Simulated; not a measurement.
Total energies of HfCp2Ph2 (C22H20Hf) from the program at LDA (SPW92)/def2-TZVP, gas phase (1 Eh = 27.2114 eV = 2625.5 kJ/mol). The reference geometry is relaxed at r2SCAN-D4/def2-SVP.

```
                 state   geometry  energy (Eh)
      charge 0 singlet  reference   -890.81829
      charge 1 doublet  reference   -890.54206
     charge -1 doublet  reference   -890.84032
free Hf atom (triplet)          –    -47.72261
 free C atom (triplet)          –    -37.46560
 free H atom (doublet)          –     -0.47838
```

In the def2 sets Hf takes a core potential; there is no spin–orbit coupling. Single mean-field runs in def2-TZVP are fitted with def2-universal-jkfit.

(1) Work out the vertical ionisation energy to the doublet.

(2) Work out the vertical electron affinity, to the doublet.

(3) Give the fundamental gap IE − EA, the Mulliken electronegativity (IE + EA)/2 and the hardness (IE − EA)/2.

(4) What is the binding energy per atom against free atoms?

(1) E(charge 1 doublet) − E(charge 0 singlet) = -890.54206 − (-890.81829) = 0.27623 Eh = 7.52 eV. For comparison, −ε of the highest occupied level is 5.74 eV at this level, 1.78 eV less.

(2) E(charge 0 singlet) − E(charge -1 doublet) = -890.81829 − (-890.84032) = 0.02203 Eh = 0.60 eV. The basis lacks diffuse functions, which makes affinities too small.

(3) From the values in Eh: IE − EA = 0.27623 − 0.02203 = 0.25420 Eh = 6.92 eV; (IE + EA)/2 = 4.06 eV; (IE − EA)/2 = 3.46 eV. The HOMO–LUMO gap of the same run is 3.21 eV, 3.71 eV smaller than the fundamental gap.

(4) Atoms: 1 × (-47.72261) + 22 × (-37.46560) + 20 × (-0.47838) = -881.53341 Eh. Binding: -881.53341 − (-890.81829) = 9.28488 Eh = 252.65 eV, or 5.88 eV for each of 43 atoms (no zero-point energy, no counterpoise term).

The restricted singlet is unstable towards broken spin symmetry in Hartree–Fock (as tested in another run); at LDA (SPW92)/def2-TZVP this wasn't settled. At LDA (SPW92)/def2-TZVP the gap within one spin of the charge 1 doublet nearly closes, so an electron or hole may be smeared out by delocalisation error. At LDA (SPW92)/def2-TZVP the highest occupied level of the charge -1 doublet lies above zero (up to 1.29 eV). By energy differences its removal costs 0.60 eV (vertical, to the charge 0 singlet, at LDA (SPW92)/def2-TZVP); self-interaction error and the lack of diffuse functions both raise the level.

Time and hardware: 3 timed runs behind this (inputs of 43 atoms) needed 7 to 12 s of wall time each, on one NVIDIA H100 GPU, with 2 threads of AMD EPYC 7R13. Launch command: `dft run in.yaml --threads 2 --pin off --events-out ev --progress --plain --max-ram 32768MiB --backend cuda --devices 0, --max-vram 18GiB`. The hosts and some GPUs were shared, and the program was a development build.
